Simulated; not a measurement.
Species: Hs. Configuration: [Rn] 5f14 6d7 7s1 (not the ground configuration).

All-electron calculation, Dirac Kohn-Sham, RPBE, spin-unpolarised, spherical densities, finite nucleus; open shells fill j = l - 1/2 first; Fermi nuclear charge, rms radius 5.97 fm (estimated from 0.836 A^(1/3) + 0.57 fm). Program: a radial shooting solver on a logarithmic mesh with Libxc functionals.

Energy parts (hartree):
total: -42862.3511
kinetic: 58848.4940
electron-nucleus: -116549.7681
Hartree: 15492.9222
exchange-correlation: -653.9991

Orbitals (lengths in bohr, moments of r in powers of bohr; r(90%) holds 90 % of the orbital's charge):
orbital,occ.,eigenvalue (hartree),r(90%)
1s1/2,2,-6375.122,0.0199
2s1/2,2,-1272.313,0.0695
2p1/2,2,-1237.359,0.0589
2p3/2,4,-912.8085,0.0759
3s1/2,2,-337.0462,0.169
3p1/2,2,-320.1661,0.161
3p3/2,4,-242.3638,0.193
3d3/2,4,-215.9112,0.171
3d5/2,6,-202.0104,0.179
4s1/2,2,-93.96026,0.351
4p1/2,2,-85.81450,0.349
4p3/2,4,-63.98404,0.407
4d3/2,4,-51.26547,0.405
4d5/2,6,-47.60463,0.420
4f5/2,6,-30.87566,0.405
4f7/2,8,-29.81586,0.412
5s1/2,2,-23.20020,0.688
5p1/2,2,-19.64732,0.707
5p3/2,4,-13.60404,0.826
5d3/2,4,-8.42219,0.899
5d5/2,6,-7.54966,0.938
6s1/2,2,-3.74299,1.46
6p1/2,2,-2.55130,1.59
5f5/2,6,-1.57806,1.21
6p3/2,4,-1.44179,1.98
5f7/2,8,-1.41334,1.25
7s1/2,1,-0.26018,4.23
6d3/2,4,-0.19410,3.20
6d5/2,3,-0.12829,3.63

The highest occupied level is 6d5/2 at -3.491 eV. The electron density at the nucleus is 2.462e+07 e/bohr^3. Summed over all electrons, <r^2> = 82.73 bohr^2, which gives a Langevin (diamagnetic) susceptibility term of -65.5 x 10^-6 cm^3/mol.

Cost: the run behind this took 0.23 s of wall time on one thread (processor not recorded).
